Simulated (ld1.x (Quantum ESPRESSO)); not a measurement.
Logarithmic derivatives: Hf (Z = 72), TM semilocal

```
Element                 : hafnium (Hf)
Generator               : ld1.x (Quantum ESPRESSO) 7.5
Type                    : norm-conserving Troullier–Martins (semilocal form)
Functional              : PBEsol
Relativity              : scalar-relativistic
Frozen core             : [Kr] 4d10
Valence charge          : 26
Reference configuration : 4f14 5s2 5p6 5d2 6s2 6p0
Partial waves           : 5p (bound): rc 1.50 bohr; 5d (bound): rc 2.55 bohr; 4f (bound): rc 0.60 bohr; 5s (bound): rc 1.75 bohr
Local potential         : the s channel
Core correction         : Bessel-smoothed model core inside 0.55 bohr
```

Occupied shells without a wave of their own: 6s. They enter only through the test configuration that unscreens the potential, and ld1.x also counts them in the model core charge.

The phase is arctan(r·u′/u) with u = r·R(r), unwrapped; energies in Ry, scanned from -7 to 5 Ry. A pole is an energy at which the radial function vanishes at the test radius. The pseudo phase is shifted by a multiple of π to meet the all-electron one at the reference energy, and phase errors are pseudo minus all-electron; the curves can meet again beyond the range given. Levels narrower than the energy grid can be missing from the lists of poles.

| channel | radius (bohr) | reference energy (Ry) | poles, all-electron | poles, pseudo | unbroken range about the reference energy with phases within 0.05 rad | phase error 1 Ry above the reference energy (rad) |
| --- | --- | --- | --- | --- | --- | --- |
| s | 2.77 | -4.93 | -4.90, 2.14 | -4.90, 1.27 | below -1.2 | -0.001 |
| p | 2.77 | -2.62 | -2.52, 3.69 | -2.52, 3.55 | below 0.6 | -0.000 |
| d | 2.77 | -0.20 | 0.49 | 0.49 | below 2.6 | +0.002 |
| f | 2.77 | -1.24 | -1.23, 3.71 | -1.22, 3.71 | not even at the reference energy | +0.000 |

A Bessel basis up to 400 Ry misses an occupied level by 0.72 Ry, so cutoffs and ghosts were not judged. The potential misses its own reference levels by up to 1.0 eV, so it is not fit for use. ld1.x takes every shell without a wave as core, so the model core holds the 6s electrons as well and exchange and correlation see them twice. This cancels in the reference configuration, but the file is broken for other ones, and its errors say nothing about a proper core correction.

Phases in the s channel:

```json
{"E (Ry)": "-7.00", "all-electron": "1.421", "pseudo": "1.421"}
{"E (Ry)": "-6.74", "all-electron": "1.417", "pseudo": "1.417"}
{"E (Ry)": "-6.48", "all-electron": "1.413", "pseudo": "1.413"}
{"E (Ry)": "-6.22", "all-electron": "1.408", "pseudo": "1.408"}
{"E (Ry)": "-5.96", "all-electron": "1.403", "pseudo": "1.402"}
{"E (Ry)": "-5.70", "all-electron": "1.395", "pseudo": "1.395"}
{"E (Ry)": "-5.44", "all-electron": "1.385", "pseudo": "1.385"}
{"E (Ry)": "-5.18", "all-electron": "1.362", "pseudo": "1.362"}
{"E (Ry)": "-4.92", "all-electron": "-1.482", "pseudo": "-1.482"}
{"E (Ry)": "-4.66", "all-electron": "-1.730", "pseudo": "-1.730"}
{"E (Ry)": "-4.40", "all-electron": "-1.750", "pseudo": "-1.750"}
{"E (Ry)": "-4.14", "all-electron": "-1.762", "pseudo": "-1.763"}
{"E (Ry)": "-3.88", "all-electron": "-1.773", "pseudo": "-1.774"}
{"E (Ry)": "-3.62", "all-electron": "-1.784", "pseudo": "-1.785"}
{"E (Ry)": "-3.36", "all-electron": "-1.796", "pseudo": "-1.798"}
{"E (Ry)": "-3.10", "all-electron": "-1.810", "pseudo": "-1.812"}
{"E (Ry)": "-2.84", "all-electron": "-1.826", "pseudo": "-1.828"}
{"E (Ry)": "-2.58", "all-electron": "-1.844", "pseudo": "-1.848"}
{"E (Ry)": "-2.32", "all-electron": "-1.867", "pseudo": "-1.873"}
{"E (Ry)": "-2.06", "all-electron": "-1.895", "pseudo": "-1.904"}
{"E (Ry)": "-1.80", "all-electron": "-1.932", "pseudo": "-1.946"}
{"E (Ry)": "-1.54", "all-electron": "-1.982", "pseudo": "-2.005"}
{"E (Ry)": "-1.28", "all-electron": "-2.052", "pseudo": "-2.095"}
{"E (Ry)": "-1.02", "all-electron": "-2.160", "pseudo": "-2.248"}
{"E (Ry)": "-0.76", "all-electron": "-2.341", "pseudo": "-2.544"}
{"E (Ry)": "-0.50", "all-electron": "-2.676", "pseudo": "-3.134"}
{"E (Ry)": "-0.24", "all-electron": "-3.246", "pseudo": "-3.835"}
{"E (Ry)": "0.02", "all-electron": "-3.829", "pseudo": "-4.235"}
{"E (Ry)": "0.28", "all-electron": "-4.179", "pseudo": "-4.435"}
{"E (Ry)": "0.54", "all-electron": "-4.368", "pseudo": "-4.548"}
{"E (Ry)": "0.80", "all-electron": "-4.481", "pseudo": "-4.622"}
{"E (Ry)": "1.06", "all-electron": "-4.555", "pseudo": "-4.676"}
{"E (Ry)": "1.32", "all-electron": "-4.608", "pseudo": "-4.720"}
{"E (Ry)": "1.58", "all-electron": "-4.648", "pseudo": "-4.757"}
{"E (Ry)": "1.84", "all-electron": "-4.681", "pseudo": "-4.792"}
{"E (Ry)": "2.10", "all-electron": "-4.708", "pseudo": "-4.826"}
{"E (Ry)": "2.36", "all-electron": "-4.733", "pseudo": "-4.864"}
{"E (Ry)": "2.62", "all-electron": "-4.755", "pseudo": "-4.908"}
{"E (Ry)": "2.88", "all-electron": "-4.776", "pseudo": "-4.965"}
{"E (Ry)": "3.14", "all-electron": "-4.797", "pseudo": "-5.045"}
{"E (Ry)": "3.40", "all-electron": "-4.819", "pseudo": "-5.173"}
{"E (Ry)": "3.66", "all-electron": "-4.842", "pseudo": "-5.414"}
{"E (Ry)": "3.92", "all-electron": "-4.867", "pseudo": "-5.938"}
{"E (Ry)": "4.18", "all-electron": "-4.897", "pseudo": "-6.732"}
{"E (Ry)": "4.44", "all-electron": "-4.934", "pseudo": "-7.223"}
{"E (Ry)": "4.70", "all-electron": "-4.981", "pseudo": "-7.450"}
{"E (Ry)": "4.96", "all-electron": "-5.045", "pseudo": "-7.569"}
```

Cost: the run behind this took 2.8 s on one thread (processor not recorded).
